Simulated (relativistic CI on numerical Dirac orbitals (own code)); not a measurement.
**Inner-shell lines of Sm55+**

These numbers are calculated, not measured: Dirac-Coulomb-Breit CI, separate exchange-only KLI orbitals for each configuration, QED by a radiative potential, valence Slater integrals scaled by 0.85 (own radial code, finite nucleus).

Configurations in the expansion: 1s2 2s2 2p3, 1s 2s2 2p4, 1s 2s2 2p3 3p, 1s2 2s 2p4, 1s 2s 2p5, 1s 2s 2p4 3p. Levels of other configurations are missing.

The table holds the strongest lines. The upper levels have an inner-shell vacancy. Auger decay, open to those above the ionisation limit, is not computed, and radiative decays to configurations outside the model are missing too. Absolute energies can be off by a few tenths of a per cent, and at this charge the scaling can make term splittings too narrow, so close lines can change order. LS names give the leading component, which can be well under half, for lower levels too. Brackets number the levels in order of energy.

```tsv
λ (Å)	Upper	Lower	A (s⁻¹)	gA (s⁻¹)
0.310847	1s 2s 2p5 4P°_5/2 [21]	1s2 2s 2p4 2D_5/2 [10]	3.48e+15	2.09e+16
0.310675	1s 2s2 2p4 4P_5/2 [14]	1s2 2s2 2p3 2D°_5/2 [3]	3.73e+15	2.24e+16
0.310607	1s 2s 2p5 4P°_5/2 [21]	1s2 2s 2p4 4P_3/2 [9]	4.35e+15	2.61e+16
0.310536	1s 2s2 2p4 4P_5/2 [14]	1s2 2s2 2p3 4S°_3/2 [2]	4.54e+15	2.72e+16
0.310533	1s 2s 2p5 2P°_3/2 [27]	1s2 2s 2p4 4P_1/2 [13]	5.54e+15	2.21e+16
0.310491	1s 2s2 2p4 2S_1/2 [16]	1s2 2s2 2p3 2P°_1/2 [4]	8.49e+15	1.70e+16
0.310471	1s 2s2 2p4 2D_5/2 [18]	1s2 2s2 2p3 2P°_3/2 [8]	5.71e+15	3.42e+16
0.310348	1s 2s2 2p4 2P_3/2 [15]	1s2 2s2 2p3 2D°_5/2 [3]	6.99e+15	2.80e+16
0.305889	1s 2s 2p5 2P°_3/2 [22]	1s2 2s 2p4 2S_1/2 [6]	4.39e+15	1.76e+16
0.305831	1s 2s2 2p4 4P_5/2 [14]	1s2 2s2 2p3 2P°_3/2 [1]	2.83e+15	1.70e+16
0.305747	1s 2s 2p5 4P°_5/2 [21]	1s2 2s 2p4 4P_5/2 [5]	7.97e+15	4.78e+16
0.305611	1s 2s 2p5 2P°_1/2 [23]	1s2 2s 2p4 2P_3/2 [7]	1.41e+16	2.82e+16
0.305604	1s 2s 2p5 2P°_1/2 [23]	1s2 2s 2p4 2S_1/2 [6]	5.05e+15	1.01e+16
0.305602	1s 2s2 2p4 2P_1/2 [19]	1s2 2s2 2p3 2P°_1/2 [4]	5.59e+15	1.12e+16
0.305513	1s 2s2 2p4 2P_3/2 [15]	1s2 2s2 2p3 2P°_3/2 [1]	1.57e+16	6.27e+16
0.305512	1s 2s2 2p4 4P_3/2 [17]	1s2 2s2 2p3 2D°_5/2 [3]	3.23e+15	1.29e+16
0.305463	1s 2s2 2p4 2D_5/2 [18]	1s2 2s2 2p3 2D°_5/2 [3]	7.78e+15	4.67e+16
0.305429	1s 2s2 2p4 2D_3/2 [20]	1s2 2s2 2p3 2P°_1/2 [4]	4.96e+15	1.99e+16
0.305401	1s 2s 2p5 2P°_3/2 [27]	1s2 2s 2p4 2D_5/2 [10]	1.22e+16	4.89e+16
0.305377	1s 2s2 2p4 4P_3/2 [17]	1s2 2s2 2p3 4S°_3/2 [2]	5.62e+15	2.25e+16
0.305376	1s 2s2 2p4 2S_1/2 [16]	1s2 2s2 2p3 2P°_3/2 [1]	8.00e+15	1.60e+16
0.305344	1s 2s 2p5 2P°_3/2 [22]	1s2 2s 2p4 4P_5/2 [5]	1.13e+16	4.51e+16
0.305342	1s 2s 2p5 2P°_3/2 [24]	1s2 2s 2p4 2P_3/2 [7]	7.23e+15	2.89e+16
0.305267	1s 2s 2p5 4P°_1/2 [26]	1s2 2s 2p4 4P_3/2 [9]	1.41e+16	2.82e+16
0.305191	1s 2s2 2p4 2P_1/2 [19]	1s2 2s2 2p3 4S°_3/2 [2]	1.30e+16	2.59e+16
0.305153	1s 2s2 2p4 2D_3/2 [20]	1s2 2s2 2p3 2D°_5/2 [3]	9.71e+15	3.89e+16
0.305111	1s 2s2 2p4 4P_1/2 [25]	1s2 2s2 2p3 2P°_3/2 [8]	1.65e+16	3.30e+16
0.305099	1s 2s 2p5 2P°_1/2 [28]	1s2 2s 2p4 2D_3/2 [12]	8.23e+15	1.65e+16
0.305019	1s 2s2 2p4 2D_3/2 [20]	1s2 2s2 2p3 4S°_3/2 [2]	3.11e+15	1.24e+16
0.265113	1s 2s 2p4 3p 4D°_7/2 [51]	1s2 2s 2p4 4P_5/2 [5]	1.19e+15	9.48e+15
0.264649	1s 2s2 2p3 3p 2F_7/2 [42]	1s2 2s2 2p3 2D°_5/2 [3]	1.25e+15	1.00e+16
0.263896	1s 2s 2p4 3p 4P°_5/2 [84]	1s2 2s 2p4 4P_5/2 [5]	2.13e+15	1.28e+16
0.263397	1s 2s2 2p3 3p 2D_5/2 [61]	1s2 2s2 2p3 2D°_5/2 [3]	2.01e+15	1.21e+16
0.263339	1s 2s2 2p3 3p 4P_5/2 [60]	1s2 2s2 2p3 4S°_3/2 [2]	1.90e+15	1.14e+16
0.263281	1s 2s2 2p3 3p 2F_7/2 [66]	1s2 2s2 2p3 2D°_5/2 [3]	1.92e+15	1.54e+16
```

Run time: the calculation behind this took 0.42 s (wall time) on one thread (processor not recorded).
